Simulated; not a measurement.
Values are calculated unless marked as measured or tabulated.
Species: the thallium ion Tl+. Configuration: [Xe] 4f14 5d(3/2: 4, 5/2: 5) 6s2 6p(1/2: 1, 3/2: 0) (not the ground configuration). Code: a radial shooting solver on a logarithmic mesh with Libxc functionals. Model: Dirac Kohn-Sham, relativistic LDA (MacDonald-Vosko exchange, VWN5 correlation), spin-unpolarised, spherical densities, finite nucleus; Fermi nuclear charge, rms radius 5.4759 fm.

Normalised radial functions P(r) = r R(r) (large component), r in bohr:

```
   r/bohr * 5p3/2, o 5d3/2 (the largest magnitude, 1.13, reaches the edge; | marks zero, & curves that meet)
0.0006183                             &
0.0008447                             &
 0.001145                             &
 0.001564                             &
 0.002119                             &
 0.002896                             &
 0.003924                             &
 0.005361                             o*
 0.007324                             o*
 0.009926                             o *
  0.01356                             o  *
  0.01838                             |o   *
  0.02511                             |o    *
  0.03403                             | o    *
  0.04649                             |   o  *
  0.06351                             |  *  o
  0.08607                         *   |       o
   0.1176                   *         |      o
   0.1594                    *        |  o
   0.2177                        o    | *
   0.2951                  o          |            *
   0.4031                    o        |           *
   0.5507                        *    | o
   0.7463      *                      |               o
     1.02  *                          |                      o
    1.382           *                 |                    o
    1.888                      *      |            o
    2.559                           * |     o
    3.495                             * o
    4.775                             &
    6.472                             &
    8.841                             &
```

5p3/2: eigenvalue -82.761 eV, 3 radial nodes at r = 0.0732, 0.209, 0.508 bohr, <r> = 1.03 bohr, 90 % of the charge inside 1.49 bohr. 5d3/2: eigenvalue -28.443 eV, 2 radial nodes at r = 0.184, 0.528 bohr, <r> = 1.32 bohr, 90 % of the charge inside 2.00 bohr.

Run time: the run behind this took 0.24 s of wall time on one thread (processor not recorded).
